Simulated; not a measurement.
Ac2+, 87 electrons, occupied as [Rn] 7s0.5 6d0.5 (fractional occupations, a model configuration).

Method: Dirac Kohn-Sham, PBE, spin-unpolarised, spherical densities, finite nucleus; open shells fill j = l - 1/2 first; Fermi nuclear charge, rms radius 5.6697 fm; computed with a radial shooting solver on a logarithmic mesh with Libxc functionals.

Energy parts (hartree):
total: -25772.8360
kinetic: 31001.2402
electron-nucleus: -65968.0390
Hartree: 9643.9705
exchange-correlation: -450.0076

Orbitals (lengths in bohr, moments of r in powers of bohr; r(90%) holds 90 % of the orbital's charge):
| orbital | occ. | eigenvalue (hartree) | <r^2> | r(90%) | <r> | <r^4> | small-component weight |
|---|---|---|---|---|---|---|---|
| 1s1/2 | 2 | -3923.735 | 0.0002874 | 0.0265 | 0.01434 | 2.337e-07 | 1.18e-01 |
| 2s1/2 | 2 | -724.0453 | 0.004257 | 0.0938 | 0.05946 | 0.00003224 | 2.76e-02 |
| 2p1/2 | 2 | -697.9961 | 0.002951 | 0.0815 | 0.04833 | 0.00001859 | 2.77e-02 |
| 2p3/2 | 4 | -578.5805 | 0.004120 | 0.0945 | 0.05815 | 0.00003335 | 2.38e-02 |
| 3s1/2 | 2 | -180.8854 | 0.02752 | 0.228 | 0.1547 | 0.001150 | 9.42e-03 |
| 3p1/2 | 2 | -168.9278 | 0.02479 | 0.220 | 0.1455 | 0.0009800 | 9.38e-03 |
| 3p3/2 | 4 | -141.6618 | 0.03097 | 0.244 | 0.1632 | 0.001502 | 8.22e-03 |
| 3d3/2 | 4 | -122.2822 | 0.02335 | 0.219 | 0.1410 | 0.0009602 | 8.11e-03 |
| 3d5/2 | 6 | -116.6559 | 0.02500 | 0.226 | 0.1463 | 0.001087 | 7.81e-03 |
| 4s1/2 | 2 | -45.29797 | 0.1288 | 0.484 | 0.3376 | 0.02383 | 3.37e-03 |
| 4p1/2 | 2 | -39.94279 | 0.1290 | 0.488 | 0.3365 | 0.02448 | 3.27e-03 |
| 4p3/2 | 4 | -32.95872 | 0.1575 | 0.538 | 0.3724 | 0.03630 | 2.82e-03 |
| 4d3/2 | 4 | -24.30554 | 0.1587 | 0.550 | 0.3710 | 0.03908 | 2.61e-03 |
| 4d5/2 | 6 | -23.01047 | 0.1680 | 0.566 | 0.3819 | 0.04368 | 2.50e-03 |
| 4f5/2 | 6 | -11.67249 | 0.1665 | 0.587 | 0.3761 | 0.05057 | 2.16e-03 |
| 4f7/2 | 8 | -11.34632 | 0.1714 | 0.595 | 0.3817 | 0.05345 | 2.11e-03 |
| 5s1/2 | 2 | -10.08804 | 0.5718 | 1.01 | 0.7151 | 0.4605 | 1.03e-03 |
| 5p1/2 | 2 | -8.06941 | 0.6284 | 1.07 | 0.7480 | 0.5670 | 9.45e-04 |
| 5p3/2 | 4 | -6.50321 | 0.7696 | 1.18 | 0.8279 | 0.8516 | 7.96e-04 |
| 5d3/2 | 4 | -3.55087 | 1.015 | 1.38 | 0.9446 | 1.576 | 6.11e-04 |
| 5d5/2 | 6 | -3.32395 | 1.079 | 1.42 | 0.9741 | 1.786 | 5.79e-04 |
| 6s1/2 | 2 | -1.96334 | 2.855 | 2.27 | 1.599 | 11.67 | 2.43e-04 |
| 6p1/2 | 2 | -1.40084 | 3.612 | 2.58 | 1.795 | 19.19 | 1.92e-04 |
| 6p3/2 | 4 | -1.14923 | 4.553 | 2.90 | 2.015 | 30.54 | 1.53e-04 |
| 7s1/2 | 0.5 | -0.52282 | 15.57 | 5.30 | 3.741 | 342.5 | 4.88e-05 |
| 6d3/2 | 0.5 | -0.51794 | 9.453 | 4.28 | 2.880 | 141.9 | 7.38e-05 |
| 6d5/2 | 0 | -0.49734 | 10.11 | 4.43 | 2.979 | 161.9 | 6.91e-05 |
| 7p1/2 | 0 | -0.39445 | 21.47 | 6.24 | 4.394 | 652.3 | 3.58e-05 |
| 7p3/2 | 0 | -0.35377 | 25.75 | 6.80 | 4.816 | 927.9 | 3.06e-05 |

The highest occupied level is 6d3/2 at -14.094 eV. Summed over all electrons, <r^2> = 65.33 bohr^2, which gives a Langevin (diamagnetic) susceptibility term of -51.7 x 10^-6 cm^3/mol. The electron density at the nucleus is 4.846e+06 e/bohr^3. The density falls to 0.001 e/bohr^3 at r = 4.35 bohr.

The run behind this took 0.22 s (wall time) on one thread (processor not recorded).
